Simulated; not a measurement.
`N=C(F)[SiH2][GeH3]` + HI → `[GeH3][I]` + `N=C(F)[SiH3]` at 700 K and 1 bar (cleavage of the Ge–Si bond).

Program: an electronic-structure code. Geometries: PBE0-D4/def2-TZVP. ΔE: electronic, gas phase. CBS: MP2 limit from def2 TZ/QZ plus the TZ coupled-cluster correction, frozen cores. def2 core potentials past Kr. For Ge, I outer-core shells are correlated without core-valence functions, which leaves a few kJ/mol of doubt a bond. Scalar relativity is left out up to krypton. Each species was taken in one conformer, which may not be the lowest.

```json
{"species": "`N=C(F)[SiH2][GeH3]`", "CCSD(T)/CBS energy (Eh)": "-2561.31805", "H − E (kJ/mol)": "257.1", "S (J/(mol·K))": "516.0"}
{"species": "HI", "CCSD(T)/CBS energy (Eh)": "-298.03592", "H − E (kJ/mol)": "34.6", "S (J/(mol·K))": "231.7"}
{"species": "`[GeH3][I]`", "CCSD(T)/CBS energy (Eh)": "-2375.37957", "H − E (kJ/mol)": "103.8", "S (J/(mol·K))": "343.3"}
{"species": "`N=C(F)[SiH3]`", "CCSD(T)/CBS energy (Eh)": "-483.99849", "H − E (kJ/mol)": "187.6", "S (J/(mol·K))": "396.4"}
```

H − E and S are ideal-gas, rigid-rotor, harmonic terms from PBE0-D4/def2-TZVP, for one conformer and one mirror image of each species. 1 Eh = 2625.50 kJ/mol, R = 8.31446 J/(mol·K).

Problem. By hand: ΔE, ΔH, ΔS and ΔG.

Solution. ΔE = (-2375.37957) + (-483.99849) − (-2561.31805) − (-298.03592) = -0.02409 Eh = -63.2 kJ/mol. Δ(H − E) = 103.8 + 187.6 − 257.1 − 34.6 = -0.3, so ΔH = -63.5 kJ/mol. ΔS = 343.3 + 396.4 − 516.0 − 231.7 = -8.0 J/(mol·K). ΔG = -63.5 − 700 × (-8.0)/1000 = -57.9 kJ/mol.

Problem. By hand: the equilibrium constant, and the temperature at which ΔG would vanish if ΔH and ΔS stayed fixed.

Solution. log₁₀ K = −ΔG/(RT ln 10) = 4.3. ΔG = 0 at ΔH/ΔS = 7938 K, far beyond where these terms or the molecules hold.

The number of gas molecules stays the same, so ΔS is small and ΔH decides. A doubt of 5 kJ/mol in ΔE shifts log₁₀ K by 0.4 here. Other conformers and mirror images would add mixing entropy, several J/(mol·K) or more a flexible species. Modes under 60 cm⁻¹, often nearly free rotors, make the harmonic entropy too high. These are equilibria of isolated gas molecules and say nothing of rates. Largest T1 diagnostic: 0.014 (customary marks: 0.02 for closed shells, 0.045 for open ones).

Wall times of runs on species here (2 to 11 atoms): PBE0-D4/def2-TZVP relaxation (4 runs), 2 to 79 s each; PBE0-D4/def2-TZVP vibrational analysis (4 runs), 3.6 s to 2.4 min each. They ran on 2 to 4 threads of Arm Neoverse V2 or Intel Xeon Platinum 8488C (where recorded). Some hosts were shared, and the program was a development build.
